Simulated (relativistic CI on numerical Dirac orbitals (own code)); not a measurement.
## Forbidden lines of Th LI

Computed by Dirac-Coulomb-Breit CI, separate exchange-only KLI orbitals for each configuration, QED by a radiative potential, unscaled Slater integrals (own radial code, finite nucleus).

Configurations in the expansion (outside the closed core [Ar] 3d10): 4s2 4p6 4d4, 4s2 4p6 4d3 4f, 4s2 4p5 4d5, 4s 4p6 4d5, 4s 4p6 4d4 4f, 4s2 4p6 4d3 5s, 4s2 4p6 4d3 5d, 4s2 4p6 4d3 5g, 4p6 4d6, 4p5 4d7, 4s2 4p6 4d2 5s2, 4s2 4p6 4d 4f 5s2, 4s 4p6 4d2 4f 5s2, 4s2 4p6 4d 5s2 5d. Double excitations out of closed p, d and f shells are left out; levels of such configurations are missing from the list, as are those of other unlisted configurations, and high levels can miss mixing partners.

```
λ vac (nm)                  Lower                  Upper  Type   A (s⁻¹)        gf  Branching (%)
    20.167   4s2 4p6 4d4 3F_3 [5]  4s2 4p6 4d4 3F_4 [17]    M1  3.75e+05  2.06e-05           97.0
    21.107   4s2 4p6 4d4 3F_3 [5]  4s2 4p6 4d4 3F_2 [16]    M1  1.05e+06  3.49e-05           74.1
    21.827   4s2 4p6 4d4 5D_0 [6]  4s2 4p6 4d4 3D_1 [22]    M1  1.27e+06  2.73e-05           36.2
    21.844   4s2 4p6 4d4 5D_2 [7]  4s2 4p6 4d4 3D_1 [22]    M1  1.42e+06  3.05e-05           40.5
    22.926   4s2 4p6 4d4 5D_2 [7]  4s2 4p6 4d4 3F_3 [21]    M1  1.64e+06  9.05e-05           57.0
    23.104   4s2 4p6 4d4 3F_4 [3]  4s2 4p6 4d4 3F_3 [13]    M1  6.11e+05  3.42e-05           75.4
    23.235  4s2 4p6 4d4 3H_5 [10]  4s2 4p6 4d4 3H_6 [24]    M1  6.45e+05  6.78e-05           53.9
    24.055   4s2 4p6 4d4 3H_4 [8]  4s2 4p6 4d4 5D_4 [20]    M1  1.81e+06  1.41e-04           70.1
    24.083   4s2 4p6 4d4 5D_1 [2]   4s2 4p6 4d4 5D_2 [7]    M1  1.75e+06  7.62e-05           82.2
    24.105   4s2 4p6 4d4 5D_1 [2]   4s2 4p6 4d4 5D_0 [6]    M1  2.88e+06  2.51e-05          100.0
    24.125  4s2 4p6 4d4 1I_6 [11]  4s2 4p6 4d4 3H_6 [24]    M1  5.49e+05  6.23e-05           45.9
    24.148   4s2 4p6 4d4 5D_3 [9]  4s2 4p6 4d4 3F_3 [21]    M1  9.86e+05  6.04e-05           34.3
    24.400   4s2 4p6 4d4 5D_3 [9]  4s2 4p6 4d4 5D_4 [20]    M1  5.98e+05  4.80e-05           23.1
    24.566   4s2 4p6 4d4 5D_2 [4]  4s2 4p6 4d4 3D_1 [12]    M1  1.17e+06  3.17e-05           99.2
    24.956   4s2 4p6 4d4 3F_4 [3]  4s2 4p6 4d4 3H_5 [10]    M1  6.22e+05  6.39e-05           99.9
    25.820  4s2 4p6 4d4 3G_4 [14]  4s2 4p6 4d4 3G_5 [23]    M1  5.29e+05  5.82e-05           36.7
    26.555   4s2 4p6 4d4 3P_0 [1]   4s2 4p6 4d4 5D_1 [2]    M1  1.26e+06  4.01e-05          100.0
    26.656   4s2 4p6 4d4 3F_4 [3]   4s2 4p6 4d4 3H_4 [8]    M1  1.14e+06  1.10e-04           89.4
    27.178   4s2 4p6 4d4 5D_2 [4]   4s2 4p6 4d4 5D_3 [9]    M1  5.18e+05  4.01e-05           41.0
    28.203   4s2 4p6 4d4 3F_3 [5]   4s2 4p6 4d4 5D_3 [9]    M1  7.37e+05  6.16e-05           58.4
```

Terms are leading LS components. Brackets give the number of a level in order of energy, since labels repeat. The list gives strong lines, with weight on those to low levels, among the lowest 200 of 2007 levels, so that lines to higher ones, which can be the strongest, are missing. Levels whose partners in the same complex of configurations lie outside the list can be far off, and so can their lines. Rates are taken at the computed energies, electric ones in the length gauge.

At this charge energies of transitions that change n are usually good to better than 1 %, and those within a shell (Δn = 0) to a few per cent.

LS names give the leading component of a level, which can be under half, so a name can repeat, a term be missing and a line seem to break the LS rules.

Timing: the run behind this took 2.3 s on one thread of Intel Xeon Platinum 8259CL (Skylake/Cascade Lake). The host was shared with other jobs.
